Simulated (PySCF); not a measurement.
# Electronic structure of Ac⁺ (actinium, charge +1) at the UHF level

Configuration: [Rn] 7s2, closed-shell 1S. Computed with PySCF 2.14 in cc-pVTZ-X2C, with the spin-free X2C one-electron Hamiltonian (Gaussian nucleus).

| Property | Result |
| --- | --- |
| Total energy | -25701.108448 hartree |
| One-electron energy | -34920.2097 hartree |
| Hartree (Coulomb) energy | 9668.9022 hartree |
| Exchange energy | -449.8009 hartree |
| ⟨S²⟩ | 0.0000 |
| ⟨L²⟩ | 0.000 |
| Sum of ⟨r⟩ | 54.15 bohr |
| Sum of ⟨r²⟩ | 91.12 bohr² |
| Langevin diamagnetic susceptibility | -72.2 ×10⁻⁶ cm³/mol |
| Time after the integrals | 3.1 s of wall time on 2 threads of Intel(R) Xeon(R) Platinum 8488C (shared host) |

| shell | electrons | mean orbital energy (hartree) | rms radius, mean of both spins (bohr) |
| --- | --- | --- | --- |
| 1s | 2 | -3945.14407 | 0.0161 |
| 2s | 2 | -734.78179 | 0.0650 |
| 2p | 6 | -621.79092 | 0.0608 |
| 3s | 2 | -186.45247 | 0.166 |
| 3p | 6 | -154.22057 | 0.170 |
| 3d | 10 | -122.65650 | 0.156 |
| 4s | 2 | -48.16020 | 0.358 |
| 4p | 6 | -37.39207 | 0.384 |
| 4d | 10 | -25.33385 | 0.404 |
| 4f | 14 | -12.53540 | 0.410 |
| 5s | 2 | -11.04521 | 0.760 |
| 5p | 6 | -7.67290 | 0.852 |
| 5d | 10 | -3.67552 | 1.02 |
| 6s | 2 | -2.11028 | 1.71 |
| 6p | 6 | -1.20373 | 2.07 |
| 7s | 2 | -0.39208 | 4.35 |

Spin-orbit coupling, which splits the p, d and f shells strongly at this Z, is absent.

Densities and radii are taken from the X2C orbitals without a picture-change correction, which distorts them close to the nucleus.
